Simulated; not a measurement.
Problem. Coulomb parameter of the 5f shell of the curium ion Cm3+ in the model configuration [Rn] 5f5 6d2, as a second difference U = [E(n + 0.5) + E(n - 0.5) - 2 E(n)] / (0.5)^2 with all orbitals relaxed. "Bare": the charge of the atom changes with n. "Screened": the 6d shell takes up the change at fixed total charge, which measures U(5f,5f) + U(6d,6d) - 2 U(5f,6d). Calculated with a radial shooting solver on a logarithmic mesh with Libxc functionals: scalar-relativistic Kohn-Sham, PBE, spin-unpolarised, spherical densities, finite nucleus; Fermi nuclear charge, rms radius 5.8153 fm. Estimate both.

Solution. U(bare) = 15.367 eV, U(screened by 6d) = 2.956 eV, against the Slater integral F0(5f,5f) = 21.939 eV with frozen orbitals.

Run times: 5 timed runs behind this needed 0.19 to 0.21 s of wall time each (median 0.21 s), on one thread (processor not recorded).
